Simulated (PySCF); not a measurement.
# Input and output

[TmF4]− (singlet in the valence; each metal's 4f electrons, 12 of them, lie in its core potential, out of spins and levels). PySCF 2.14.0, RKS PBE0, Tm lcecp-1-SVP with ECP58, F def2-SVP; non-relativistic Hamiltonian with scalar-relativistic core potentials where named; density fitting; no spin-orbit coupling. The geometry is an unrelaxed template.

```python
mol = gto.M(atom='''
Tm     0.00000     0.00000     0.00000
F      1.18670     1.18670     1.18670
F     -1.18670    -1.18670     1.18670
F      1.18670    -1.18670    -1.18670
F     -1.18670     1.18670    -1.18670''',
    basis={'Tm': 'lcecp-1-SVP', 'F': 'def2-SVP'},
    ecp={'Tm': 'lcecp-1-SVP'},
    charge=-1, spin=0)
mf = dft.RKS(mol, xc='PBE0')
mf.grids.atom_grid = (50, 194)  # f atoms: unpruned, at least (60, 302)
mf = mf.density_fit()  # fitting sets: Tm AutoAux, F def2-universal-JKFIT
mf.conv_tol = 1e-08; mf.max_cycle = 55
mf.kernel(dm0)  # dm0: free metal ions and neutral atoms
```

Run from Python with OMP_NUM_THREADS=2; the lines above give its settings. Where DIIS fails, smearing, a level shift and second-order steps follow.
It took 2 s on 2 threads of Intel(R) Xeon(R) Platinum 8488C (Sapphire Rapids) (shared host), peak memory 0.44 GiB.

(1) Where do the frontier levels lie, over both spins?

(2) What are the Mulliken charges and spins?

An lcecp potential fixes the number of 4f electrons, so in runs with it no electron can move into or out of that shell.

Answers

(1) HOMO -4.98 eV, LUMO 3.97 eV. The 4f levels lie in the core potential and are missing.

(2) 
| atom | charge (e) | spin (e) |
| --- | --- | --- |
| Tm1 | 1.049 | 0.000 |
| F2 | -0.512 | 0.000 |
| F3 | -0.512 | 0.000 |
| F4 | -0.512 | 0.000 |
| F5 | -0.512 | 0.000 |
The spin of the 4f electrons in the core isn't counted.
